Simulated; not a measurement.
Input (B3LYP/def2-TZVPD):

Input:
```yaml
crystal:
  periodic: [false, false, false]
  atoms:
    - {symbol: Si, position_ang: [-0.26309224, -0.33452647, 0.36030131]}
    - {symbol: H, position_ang: [-1.07592726, -1.32984891, -0.45101478]}
    - {symbol: F, position_ang: [0.52880206, 0.66813551, -0.51035595]}
basis:
  gaussian:
    orbitals: def2-TZVPD
hamiltonian:
  xc: {name: B3LYP}
total_charge: 1
magnetization: {spin_polarized: true, initial_magnetization: 1}
output: {forces: true}
```

Output:

```
WARN dft: RAYON_NUM_THREADS=1 ignored (pool sized by the plan → 1); use --threads N
Functional definition: B3LYP
integrals: 0.02 GiB planned
537 factors; their error is unknown
mean field: 0.26 GiB planned
mean field evaluation 1: about -10589.8382 eV, gradient 6.9e1 eV
mean field evaluation 2: about -10443.1617 eV, gradient 1.8e2 eV
mean field evaluation 4: about -10603.2447 eV, gradient 3.2e0 eV
mean field evaluation 8: about -10603.2910 eV, gradient 6.5e-2 eV
mean field evaluation 16: about -10603.2910 eV, gradient 1.3e-5 eV
mean field -10603.29104683 eV, -389.6637588023 hartree, gradient 1.3e-5 eV, S^2 0.755257; 0 other end points of the search recorded, 0 dependent functions left out
the calculation of the forces begins
reference -10603.29123339 eV, -389.6637656581 hartree; 12, 11 occupied and 80, 81 virtual orbitals, 537 factors
Total energy: -10603.29123339 eV, -389.6637656581 hartree
Atom 0 at    -0.263092    -0.334526     0.360301 Å, force    -0.003803    -0.004829     0.004871 eV/Å
Atom 1 at    -1.075927    -1.329849    -0.451015 Å, force    -0.000656    -0.000810    -0.000316 eV/Å
Atom 2 at     0.528802     0.668136    -0.510356 Å, force     0.004460     0.005640    -0.004554 eV/Å
Dipole moment:    -0.418074    -0.527872     0.385343 e Å
```
